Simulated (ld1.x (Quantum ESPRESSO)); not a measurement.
**Es: excitation energies, all-electron against ultrasoft**

```
Element                 : Es (Z = 99)
Generator               : ld1.x (Quantum ESPRESSO) 7.5
Type                    : ultrasoft
Functional              : LDA (PZ)
Relativity              : fully relativistic
Frozen core             : [Xe] 4f14 5d10 5f10
Valence charge          : 11
Reference configuration : 6s2 6p6 6d1 7s0 7p0 (charge +2)
Partial waves           : 6s (bound): rcut 2.00, rcutus 2.15 bohr; 7s (bound, empty): rcut 2.00, rcutus 2.15 bohr; 6p (bound): rcut 2.05, rcutus 2.40 bohr; 7p (bound, empty): rcut 2.05, rcutus 2.40 bohr; 6d (bound): rcut 2.20, rcutus 2.65 bohr; 6d channel at 0.05 Ry: rcut 2.20, rcutus 2.65 bohr
Local potential         : all-electron potential smoothed inside 1.90 bohr (lloc = -1)
Core correction         : Bessel-smoothed model core inside 2.25 bohr
Augmentation charge     : PSQ, radius 2.20 bohr
```

Open shells are filled in proportion to 2j + 1 (rel_dist='average').

Energies are relative to the spin-unpolarised reference configuration 6s2 6p6 6d1 7s0 7p0; without spin polarisation the order of configurations can differ from experiment.

Its overlap operator is not positive definite in a basis up to 400 Ry (lowest eigenvalue p1/2 -0.13), so the file is unfit for use: the generalised eigenproblem breaks down once the basis is large enough, and its test numbers describe a broken file.

```json
{"valence configuration": "6s2 6p6 6d1 7s2 7p0", "charge": "0", "ΔE all-electron (eV)": "-21.469", "error AE − PS (meV)": "-142"}
{"valence configuration": "6s2 6p6 6d1 7s1 7p0", "charge": "+1", "ΔE all-electron (eV)": "-13.727", "error AE − PS (meV)": "-59"}
{"valence configuration": "6s2 6p6 6d0 7s0 7p0", "charge": "+3", "ΔE all-electron (eV)": "19.208", "error AE − PS (meV)": "-97"}
{"valence configuration": "6s2 6p6 6d2 7s1 7p0", "charge": "0", "ΔE all-electron (eV)": "-18.368", "error AE − PS (meV)": "-99"}
{"valence configuration": "6s2 6p6 6d1 7s1 7p1", "charge": "0", "ΔE all-electron (eV)": "-17.620", "error AE − PS (meV)": "-42"}
{"valence configuration": "6s2 6p6 6d1 7s0 7p1", "charge": "+1", "ΔE all-electron (eV)": "-8.883", "error AE − PS (meV)": "-10"}
{"valence configuration": "6s2 6p6 6d1 7s0 7p2", "charge": "0", "ΔE all-electron (eV)": "-13.458", "error AE − PS (meV)": "-21"}
```

Levels in the configuration 6s2 6p6 6d1 7s1 7p0:

| level | all-electron (eV) | pseudo (eV) |
| --- | --- | --- |
| 6s j=1/2 | -68.742 | -68.311 |
| 6p j=1/2 | -45.770 | -45.470 |
| 6p j=3/2 | -31.233 | -31.077 |
| 6d j=3/2 | -8.437 | -8.393 |
| 6d j=5/2 | -7.670 | -7.635 |
| 7s j=1/2 | -10.642 | -10.554 |

The ghost test of this file was not conclusive.

Time and hardware: the run behind this took 3.8 s on one thread (processor not recorded).
